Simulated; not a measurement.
Reactions of C$_{2}$H$_{6}$GeO$_{2}$Si, SMILES `O[SiH2]C#[C][GeH2][OH]`.

Calculated with an electronic-structure code (gas phase, PBE0-D4/def2-TZVP geometries, no zero-point term in ΔE). CBS: MP2 limit from def2 TZ/QZ plus the TZ coupled-cluster correction, frozen cores. This one scheme is used for every species. Double bonds are as drawn, so ΔE can hold a change between cis and trans. DFT in def2-TZVPP. For Ge, Se outer-core shells are correlated without core-valence functions, which leaves a few kJ/mol of doubt a bond. Scalar relativity is left out up to krypton. One conformer a species, not always the lowest.

```csv
reaction,CCSD(T)/CBS(def2) (kcal/mol)
`O[SiH2]C#[C][GeH2][OH]` + `BN` → `BN[SiH2]O` + `C#[C][GeH2][OH]`,-3.1
`O[SiH2]C#[C][GeH2][OH]` + `C/N=C/Cl` → `O[SiH2]C#[C][GeH3]` + `C/N=C(/O)Cl`,11.5
`O[SiH2]C#[C][GeH2][OH]` + `FC[SiH3]` → `O[SiH2][SiH2]CF` + `C#[C][GeH2][OH]`,13.5
`O[SiH2]C#[C][GeH2][OH]` + `FC[SiH3]` → `[OH][GeH2][C]#C[SiH](O)F` + `C[SiH3]`,?
`O[SiH2]C#[C][GeH2][OH]` + `C[S][GeH3]` → `C[S][GeH2][OH]` + `O[SiH2]C#[C][GeH3]`,?
`O[SiH2]C#[C][GeH2][OH]` + `C[SeH]` → `C[Se][GeH2][OH]` + `C#C[SiH2]O`,-11.3
`O[SiH2]C#[C][GeH2][OH]` + `O[SiH2]O` → `O[SiH2][O][GeH2][OH]` + `C#C[SiH2]O`,?
`O[SiH2]C#[C][GeH2][OH]` + `C[SeH]` → `C[Se][SiH2]O` + `C#[C][GeH2][OH]`,-4.9
`O[SiH2]C#[C][GeH2][OH]` + `BN` → `NB[SiH2]O` + `C#[C][GeH2][OH]`,17.5
`O[SiH2]C#[C][GeH2][OH]` + `C[SiH3]` → `[OH][GeH2][CH2][SiH3]` + `C#C[SiH2]O`,5.4
```

(1) Fill in the missing values. (Estimate.)

Largest T1 diagnostic: 0.013, for `NB[SiH2]O`.

## Answers

(1) The calculation gave: `O[SiH2]C#[C][GeH2][OH]` + `FC[SiH3]` → `[OH][GeH2][C]#C[SiH](O)F` + `C[SiH3]`: -66.1 kcal/mol; `O[SiH2]C#[C][GeH2][OH]` + `C[S][GeH3]` → `C[S][GeH2][OH]` + `O[SiH2]C#[C][GeH3]`: -1.2 kcal/mol; `O[SiH2]C#[C][GeH2][OH]` + `O[SiH2]O` → `O[SiH2][O][GeH2][OH]` + `C#C[SiH2]O`: -8.3 kcal/mol.

Wall-clock times of runs on species here (6 to 12 atoms): PBE0-D4/def2-TZVPP single point (21 runs), 0.65 to 6 s each on 2 to 4 threads, plus one NVIDIA H100 GPU for 2 of the runs; PBE0-D4/def2-TZVP vibrational analysis (13 runs), 9 s to 3.1 min each on 2 to 4 threads. They ran on various AMD EPYC, Arm Neoverse and Intel Xeon processors (where recorded). Some hosts and some GPUs were shared, so the times are rough. The program was a development build.
